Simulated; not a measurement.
Values are calculated unless marked as measured or tabulated.
Rn4+, 82 electrons, occupied as [Xe] 4f14 5d10 6s1.5 6p2 5f0.5 (fractional occupations, a model configuration). Code: a radial shooting solver on a logarithmic mesh with Libxc functionals. Model: scalar-relativistic Kohn-Sham, RPBE, spin-polarised, spherical densities, finite nucleus; open shells are filled with parallel spins first (spin-orbit coupling, left out, can overturn this in heavy ions); Fermi nuclear charge, rms radius 5.6915 fm.

Normalised radial functions P(r) = r R(r), r in bohr:

r	5d down	6s up	6s down
0.000915	0.0000	0.0461	0.0468
0.001432	0.0000	0.0619	0.0629
0.002241	0.0001	0.0804	0.0816
0.003536	0.0005	0.0990	0.1005
0.005535	0.0015	0.1096	0.1112
0.008664	0.0050	0.0988	0.1003
0.01356	0.0154	0.0482	0.0490
0.02122	0.0449	-0.0496	-0.0504
0.03322	0.1169	-0.1514	-0.1537
0.05199	0.2529	-0.1326	-0.1346
0.08203	0.3984	0.0928	0.0943
0.1284	0.3029	0.2293	0.2328
0.201	-0.2230	-0.1142	-0.1161
0.3145	-0.5917	-0.2947	-0.2988
0.4923	0.0629	0.3206	0.3261
0.7706	1.0072	0.3160	0.3171
1.206	0.9475	-0.6472	-0.6595
1.903	0.3258	-0.8348	-0.8237
2.978	0.0393	-0.2649	-0.2702
4.662	0.0010	-0.0194	-0.0202
7.296	0.0000	-0.0002	-0.0002

5d down: eigenvalue -89.481 eV, 2 radial nodes at r = 0.171, 0.479 bohr, <r> = 1.06 bohr, 90 % of the charge inside 1.55 bohr. 6s up: eigenvalue -63.345 eV, 5 radial nodes at r = 0.0173, 0.0702, 0.180, 0.402, 0.902 bohr, <r> = 1.74 bohr, 90 % of the charge inside 2.46 bohr. 6s down: eigenvalue -60.612 eV, 5 radial nodes at r = 0.0173, 0.0702, 0.180, 0.402, 0.900 bohr, <r> = 1.74 bohr, 90 % of the charge inside 2.47 bohr.

Timing: the run behind this needed 0.35 s of wall time on one thread (processor not recorded).
